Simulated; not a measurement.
All-electron atom: Cm3+ in [Rn] 5f7. Calculated with a radial shooting solver on a logarithmic mesh with Libxc functionals: scalar-relativistic Kohn-Sham, BLYP, spin-unpolarised, spherical densities, finite nucleus; Fermi nuclear charge, rms radius 5.8153 fm.

Normalised radial functions P(r) = r R(r), r in bohr:

r,5d,6p
0.002602,0.0004,0.0118
0.003498,0.0009,0.0186
0.004666,0.0019,0.0286
0.006273,0.0041,0.0437
0.008367,0.0086,0.0647
0.01125,0.0180,0.0931
0.01512,0.0368,0.1269
0.02017,0.0712,0.1584
0.02712,0.1332,0.1742
0.03617,0.2285,0.1511
0.04863,0.3593,0.0653
0.06486,0.4832,-0.0744
0.0872,0.5160,-0.2113
0.1172,0.3284,-0.2168
0.1564,-0.1050,-0.0189
0.2102,-0.6005,0.2638
0.2804,-0.7095,0.3027
0.377,-0.1606,-0.0539
0.5028,0.7212,-0.4481
0.676,1.2824,-0.3592
0.9089,1.1358,0.2518
1.212,0.6341,0.8057
1.63,0.2203,0.8997
2.174,0.0477,0.6081
2.923,0.0053,0.2574
3.898,0.0003,0.0672
5.241,0.0000,0.0085

5d: eigenvalue -144.84 eV, 2 radial nodes at r = 0.147, 0.398 bohr, <r> = 0.804 bohr, 90 % of the charge inside 1.17 bohr. 6p: eigenvalue -49.477 eV, 4 radial nodes at r = 0.0562, 0.159, 0.365, 0.816 bohr, <r> = 1.65 bohr, 90 % of the charge inside 2.38 bohr.

Time and hardware: the calculation behind this took 0.18 s (wall time) on one thread (processor not recorded).
